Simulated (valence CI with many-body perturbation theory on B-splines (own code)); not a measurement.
**E1 line list for At3+**

Method: configuration interaction combined with many-body perturbation theory (CI+MBPT): four valence electrons over a frozen Dirac-Fock core [Xe] 4f14 5d10, radial functions for each j: 11 s, 11 p, 10 d, 8 f, 5 g, 2 h, with the one-electron correlation potential Σ1 (screened to all orders), the two-electron term Σ2, the three-electron term Σ3, Breit, model QED; selected single and double excitations, second order for the rest, scaled by the run's own slope (own B-spline code, finite nucleus).

No measured levels were compared; by estimate levels hold to about 250 cm⁻¹ or 0.2 % of their energy and the worst to 1 %, as in measured heavy ions of charge 2 to 7; those with d or f electrons hold less well. Among the levels kept, up to 390 cm⁻¹ of a level comes from second order outside the variational space, and about a tenth of that is noise between levels of different J, which matters for small intervals. The list stops below the first excitations out of the core.

Lines 301 to 350 of 493 in falling wavelength, among levels below 28.901 eV, chosen from the strongest by gf and those to the six lowest levels. Wavelengths and rates use the calculated energies, so an error of 300 cm⁻¹ moves a line at 1669 Å by 0.5 % and its rate by three times that or more. Electric multipoles are in the length gauge, E1 and E2 with the static RPA response of the core. Weak lines are less certain than strong ones. Lines between different terms over intervals too small for the method are left out, as are lines whose strength nearly cancels. Where a level lies close to another of its J and parity, the split of strength between their lines is uncertain. The highest levels of a list are the least certain.

Levels are named by their leading jj configuration (3d3/2^4 stands for four electrons in 3d with j = 3/2), which in mixed levels can hold well under half, so a name can repeat and another be missing. Letters in brackets count levels of one name in rising energy.

```
λ vac (Å)                       Upper                       Lower   A (s⁻¹)  S (a.u.)
     1669      (6s^2 6p1/2 7p1/2) J=1      (6s 6p1/2^2 6p3/2) J=2  2.00e+06  1.37e-02
     1644      (5f7/2 6s^2 6p3/2) J=3      (6s 6p1/2 6p3/2^2) J=3  5.75e+07  8.83e-01
     1635      (5f7/2 6s^2 6p3/2) J=3      (6s^2 6p1/2 6d5/2) J=2  2.49e+07  3.76e-01
     1599      (5f5/2 6s^2 6p3/2) J=2      (6s 6p1/2 6p3/2^2) J=3  1.62e+07  1.64e-01
     1594      (6s^2 6p3/2 7p3/2) J=0  (6s 6p1/2 6p3/2^2) J=1 [a]  1.18e+06  2.35e-03
     1591      (5f5/2 6s^2 6p3/2) J=2      (6s^2 6p1/2 6d5/2) J=2  3.40e+07  3.37e-01
     1565      (5f5/2 6s^2 6p3/2) J=2      (6s^2 6p1/2 6d3/2) J=1  1.49e+06  1.40e-02
     1560      (6s 6p1/2^2 6d3/2) J=1  (6s 6p1/2 6p3/2^2) J=2 [b]  2.86e+06  1.61e-02
     1559      (6s^2 6p3/2 7p3/2) J=3      (6s 6p1/2 6p3/2^2) J=3  1.62e+07  2.12e-01
     1552      (6s^2 6p3/2 7p1/2) J=1         (6s^2 6p1/2 7s) J=1  1.27e+06  7.04e-03
     1552      (6s^2 6p3/2 7p3/2) J=3      (6s^2 6p1/2 6d5/2) J=2  8.22e+05  1.06e-02
     1543      (5f5/2 6s^2 6p1/2) J=3      (6s 6p1/2^2 6p3/2) J=2  2.56e+06  3.26e-02
     1538      (6s^2 6p3/2 7p1/2) J=2         (6s^2 6p1/2 7s) J=1  5.25e+06  4.72e-02
     1535      (6s^2 6p3/2 7p1/2) J=1         (6s^2 6p1/2 7s) J=0  3.90e+05  2.09e-03
     1532      (5f5/2 6s^2 6p3/2) J=1      (6s^2 6p1/2 6d5/2) J=2  1.40e+07  7.43e-02
     1514      (6s^2 6p3/2 7p3/2) J=2      (6s 6p1/2 6p3/2^2) J=3  3.42e+07  2.93e-01
     1509      (6s 6p1/2^2 6p3/2) J=1          (6s^2 6p3/2^2) J=2  6.14e+06  3.12e-02
     1508      (5f5/2 6s^2 6p3/2) J=1      (6s^2 6p1/2 6d3/2) J=1  4.20e+06  2.13e-02
     1507      (6s^2 6p3/2 7p3/2) J=2      (6s^2 6p1/2 6d5/2) J=2  2.28e+05  1.92e-03
     1506      (6s^2 6p1/2 8p1/2) J=1  (6s 6p1/2 6p3/2^2) J=2 [b]  5.00e+05  2.53e-03
     1491      (6s 6p1/2^2 6d3/2) J=1  (6s 6p1/2 6p3/2^2) J=1 [a]  7.88e+05  3.87e-03
     1487      (5f5/2 6s^2 6p3/2) J=4      (6s 6p1/2 6p3/2^2) J=3  2.31e+07  3.37e-01
     1485      (6s^2 6p3/2 7p1/2) J=2      (6s^2 6p1/2 6d5/2) J=3  2.61e+05  2.11e-03
     1484      (6s^2 6p3/2 7p3/2) J=2      (6s^2 6p1/2 6d3/2) J=1  1.12e+07  8.99e-02
     1482      (5f5/2 6s^2 6p3/2) J=3      (6s^2 6p1/2 6d5/2) J=3  6.23e+06  7.01e-02
     1474      (5f7/2 6s^2 6p1/2) J=3      (6s 6p1/2^2 6p3/2) J=2  9.42e+07  1.04e+00
     1456      (6s 6p1/2^2 6d3/2) J=2  (6s 6p1/2 6p3/2^2) J=1 [a]  2.54e+06  1.93e-02
     1449      (5f7/2 6s^2 6p3/2) J=4      (6s^2 6p1/2 6d5/2) J=3  2.67e+07  3.61e-01
     1444      (5f5/2 6s^2 6p1/2) J=2      (6s 6p1/2^2 6p3/2) J=2  7.14e+05  5.30e-03
     1442      (6s^2 6p1/2 8p1/2) J=1  (6s 6p1/2 6p3/2^2) J=1 [a]  1.59e+06  7.04e-03
     1441      (5f7/2 6s^2 6p3/2) J=2      (6s 6p1/2 6p3/2^2) J=3  6.02e+05  4.44e-03
     1434      (5f7/2 6s^2 6p3/2) J=2      (6s^2 6p1/2 6d5/2) J=2  2.33e+07  1.70e-01
     1422      (6s^2 6p1/2 7p3/2) J=1      (6s 6p1/2^2 6p3/2) J=2  6.83e+07  2.91e-01
     1416         (6s^2 6p1/2 7s) J=1          (6s^2 6p3/2^2) J=0  2.40e+04  1.01e-04
     1414      (5f5/2 6s^2 6p3/2) J=2         (6s^2 6p1/2 7s) J=1  3.86e+06  2.69e-02
     1413      (5f7/2 6s^2 6p3/2) J=2      (6s^2 6p1/2 6d3/2) J=1  4.95e+07  3.45e-01
     1402      (5f7/2 6s^2 6p3/2) J=3      (6s^2 6p1/2 6d5/2) J=3  3.79e+07  3.61e-01
     1389      (6s^2 6p1/2 7p3/2) J=2      (6s 6p1/2^2 6p3/2) J=2  1.82e+07  1.21e-01
     1387      (6s^2 6p3/2 7p1/2) J=1      (6s^2 6p1/2 6d3/2) J=2  7.17e+05  2.83e-03
     1378      (6s^2 6p3/2 7p3/2) J=1         (6s^2 6p1/2 7s) J=1  3.96e+06  1.53e-02
     1376      (6s^2 6p3/2 7p1/2) J=2      (6s^2 6p1/2 6d3/2) J=2  2.91e+06  1.87e-02
     1373      (5f5/2 6s^2 6p3/2) J=3      (6s^2 6p1/2 6d3/2) J=2  1.88e+05  1.68e-03
     1372      (6s^2 6p1/2 8p1/2) J=1      (6s 6p1/2 6p3/2^2) J=0  1.69e+06  6.46e-03
     1372      (6s^2 6p3/2 7p3/2) J=0      (6s^2 6p1/2 6d3/2) J=1  4.80e+06  6.12e-03
     1370      (6s^2 6p3/2 7p1/2) J=1  (6s 6p1/2 6p3/2^2) J=2 [a]  6.28e+06  2.39e-02
     1368      (5f5/2 6s^2 6p3/2) J=1         (6s^2 6p1/2 7s) J=1  2.70e+06  1.02e-02
     1359      (6s^2 6p3/2 7p1/2) J=2  (6s 6p1/2 6p3/2^2) J=2 [a]  4.14e+06  2.56e-02
     1356      (5f5/2 6s^2 6p3/2) J=3  (6s 6p1/2 6p3/2^2) J=2 [a]  7.81e+06  6.73e-02
     1348      (6s^2 6p3/2 7p3/2) J=2         (6s^2 6p1/2 7s) J=1  4.83e+05  2.92e-03
     1334  (6s 6p1/2 6p3/2^2) J=2 [a]          (6s^2 6p3/2^2) J=2  2.00e+06  1.17e-02
```

Run time: the run behind this took 4.4 min of wall time on one thread of Intel Xeon at 2.3 GHz. The host was shared with other jobs, which can slow a run.
